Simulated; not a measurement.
Species: Ds I. Configuration: [Hg] 5f14 6p5.75 6d9.25 7s1 (fractional occupations, a model configuration).

All-electron calculation, scalar-relativistic Kohn-Sham, PBEsol, spin-polarised, spherical densities, finite nucleus; open shells are filled with parallel spins first (spin-orbit coupling, left out, can overturn this in heavy ions); Fermi nuclear charge, rms radius 6.05 fm (estimated from 0.836 A^(1/3) + 0.57 fm). Program: a radial shooting solver on a logarithmic mesh with Libxc functionals.

Energy parts (eV):
| part | energy |
|---|---|
| total | -1215368.02 |
| kinetic | 1583211.73 |
| electron-nucleus | -3216858.42 |
| Hartree | 435950.98 |
| exchange-correlation | -17672.30 |

Orbitals (lengths in bohr, moments of r in powers of bohr; r(90%) holds 90 % of the orbital's charge):
orbital	occ.	eigenvalue (eV)	<r>	<r^4>	r(90%)	<r^2>
1s up	1	-182862.4	0.01016	6.996e-08	0.0193	0.0001501
1s down	1	-182862.4	0.01016	6.996e-08	0.0193	0.0001501
2s up	1	-36887.34	0.04263	8.625e-06	0.0674	0.002186
2s down	1	-36887.30	0.04263	8.625e-06	0.0674	0.002186
2p up	3	-28085.33	0.04256	0.00001010	0.0700	0.002233
2p down	3	-28085.29	0.04256	0.00001010	0.0700	0.002233
3s up	1	-9829.616	0.1111	0.0003062	0.164	0.01419
3s down	1	-9829.587	0.1111	0.0003062	0.164	0.01419
3p up	3	-7474.668	0.1202	0.0004422	0.180	0.01680
3p down	3	-7474.639	0.1202	0.0004422	0.180	0.01680
3d up	5	-5986.191	0.1107	0.0003551	0.171	0.01431
3d down	5	-5986.157	0.1107	0.0003551	0.171	0.01431
4s up	1	-2771.625	0.2371	0.005741	0.339	0.06349
4s down	1	-2771.579	0.2371	0.005741	0.339	0.06349
4p up	3	-2008.950	0.2648	0.009144	0.381	0.07958
4p down	3	-2008.904	0.2648	0.009143	0.381	0.07958
4d up	5	-1442.411	0.2734	0.01113	0.402	0.08583
4d down	5	-1442.360	0.2734	0.01113	0.402	0.08583
4f up	7	-908.1256	0.2601	0.01027	0.396	0.07804
4f down	7	-908.0767	0.2601	0.01027	0.396	0.07804
5s up	1	-700.1773	0.4698	0.08445	0.661	0.2468
5s down	1	-700.0837	0.4698	0.08445	0.661	0.2468
5p up	3	-447.6339	0.5418	0.1527	0.767	0.3294
5p down	3	-447.5444	0.5418	0.1527	0.767	0.3294
5d up	5	-243.3987	0.6137	0.2674	0.885	0.4266
5d down	5	-243.2911	0.6136	0.2671	0.884	0.4264
5f up	7	-56.3121	0.7520	0.7528	1.14	0.6610
5f down	7	-56.1191	0.7510	0.7463	1.14	0.6589
6s up	1	-118.7969	0.9744	1.578	1.37	1.058
6s down	1	-118.4313	0.9735	1.571	1.37	1.056
6p up	3	-53.3579	1.229	4.232	1.76	1.695
6p down	2.75	-52.7827	1.226	4.186	1.75	1.687
6d up	5	-6.2834	1.927	37.39	2.99	4.402
6d down	4.25	-5.4137	1.928	39.00	3.00	4.430
7s up	1	-8.4701	2.621	97.05	3.86	7.805
7s down	0	-7.5259	2.654	105.1	3.93	8.037

The highest occupied level is 6d down at -5.414 eV. The configuration is held as typed, so some empty levels lie below it. Summed over all electrons, <r^2> = 79.30 bohr^2, which gives a Langevin (diamagnetic) susceptibility term of -62.8 x 10^-6 cm^3/mol. The spin density at the nucleus is 1235 e/bohr^3 (1s 1, 2s 0, 3s 2, 4s 1, 5s 1, 6s -33, 7s 1262).

Cost: the run behind this needed 0.31 s of wall time on one thread (processor not recorded).
